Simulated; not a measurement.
O, configuration 1s1.5 2s2 2p4.5 (fractional occupations, a model configuration). Calculated with a radial shooting solver on a logarithmic mesh with Libxc functionals: scalar-relativistic Kohn-Sham, SCAN, spin-unpolarised, spherical densities, finite nucleus; meta-GGA in the generalised Kohn-Sham scheme; Fermi nuclear charge, rms radius 2.6991 fm.

X-ray form factor f0, the Fourier transform of the density (f0(0) = 8):

sin(theta)/lambda (1/angstrom),f0 (electrons)
0.05,7.800
0.1,7.250
0.15,6.477
0.2,5.617
0.25,4.778
0.3,4.022
0.4,2.850
0.5,2.096
0.6,1.642
0.8,1.215
1,1.038
1.25,0.895
1.5,0.763
2,0.525

Run time: the run behind this took 0.06 s on one thread (processor not recorded).
